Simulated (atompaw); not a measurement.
# What the settings do to the PAW (atompaw) potential of Xe

Base potential:

xenon, PAW, made with atompaw 4.2.0.5 (PBE, scalar-relativistic). Core [Kr] 4d10, reference 5s2 5p6. Waves: 5s (bound): rc 1.65 bohr; 5s channel at 1 Ry: rc 1.65 bohr; 5p (bound): rc 1.65 bohr; 5p channel at 1.2 Ry: rc 1.65 bohr. Local part: bessel scheme, radius 1.50 bohr. Core correction: smooth core density matched at 1.65 bohr. Augmentation charge: sinc compensation charge, radius 1.30 bohr; PAW radius 1.65 bohr; waves and projectors: custom polynom2 7 10 vanderbiltortho.

Cutoffs, loose and tight: the cutoffs (Ry, on a coarse ladder) from which the occupation-weighted sum of valence levels, in a spherical-Bessel basis at the reference potential, stays within 10 and 1 mRy of its value at 400 Ry. They see the waves, projectors and local potential, not the compensation charge or the core. A dash means not determined.

A true bound ghost makes a file unfit for plane-wave use even where its test errors are small: the radial tests pick states by their node count and pass the ghost by.

```csv
change,outcome,"cutoff, loose","cutoff, tight",bound ghosts
base,generated,21 Ry,30 Ry,d
"augmentation sinc compensation charge, radius 1.48 bohr; PAW radius 1.65 bohr; waves and projectors: custom polynom2 7 10 vanderbiltortho",generated,21 Ry,30 Ry,d
"augmentation sinc compensation charge, radius 1.30 bohr; PAW radius 1.65 bohr; waves and projectors: modrrkj vanderbiltortho",failed: atompaw: The overlap operator has at least one negative eigenvalue!,–,–,–
wave 5p (bound): rc 1.65 bohr becomes 5p (bound): rc 1.14 bohr,failed: atompaw: The overlap operator has at least one negative eigenvalue!,–,–,–
"core [Kr], valence charge 18; reference 4d10 5s2 5p6; waves now 5s (bound): rc 1.95 bohr; 5s channel at -1 Ry: rc 1.95 bohr; 5p (bound): rc 1.95 bohr; 5p channel at 3.25 Ry: rc 1.95 bohr; 4d (bound): rc 1.95 bohr; 4d channel at -3.8 Ry: rc 1.95 bohr; local potential bessel scheme, radius 1.35 bohr; core correction smooth core density matched at 1.05 bohr; augmentation sinc compensation charge, radius 1.50 bohr; PAW radius 1.95 bohr; waves and projectors: custom polynom2 7 10 vanderbiltortho",generated,25 Ry,90 Ry,s
core correction smooth core density matched at 1.50 bohr,generated,21 Ry,30 Ry,d
wave 5s channel at 1 Ry: rc 1.65 bohr becomes 5s channel at -0.69 Ry: rc 1.65 bohr,generated,21 Ry,30 Ry,d
reference 5s2 5p4,generated,21 Ry,25 Ry,d
"local potential bessel scheme, radius 1.16 bohr",generated,18 Ry,30 Ry,"s, p, d"
wave 5p channel at 1.2 Ry: rc 1.65 bohr becomes 5p channel at 1.2 Ry: rc 1.16 bohr,failed: atompaw: The overlap operator has at least one negative eigenvalue!,–,–,–
"augmentation sinc compensation charge, radius 1.30 bohr; PAW radius 1.65 bohr; waves and projectors: custom rrkj gramschmidtortho",generated,21 Ry,40 Ry,d
```

Q: What comes out with this change to the base: all radii scaled by about 1.25 (s 2.06, p 2.06 bohr); local potential bessel scheme, radius 1.88 bohr; augmentation sinc compensation charge, radius 1.62 bohr; PAW radius 2.06 bohr; waves and projectors: custom polynom2 7 10 vanderbiltortho; core correction smooth core density matched at 2.06 bohr?

A: outcome: generated, no UPF (negative core plus compensation charge); cutoff, loose: 10 Ry; cutoff, tight: 18 Ry; bound ghosts: none.

Run times: 12 timed runs behind this (3 unconverged or failed) lasted 1.8 to 4.4 s of wall time each (median 3.9 s), on one thread (processor not recorded).
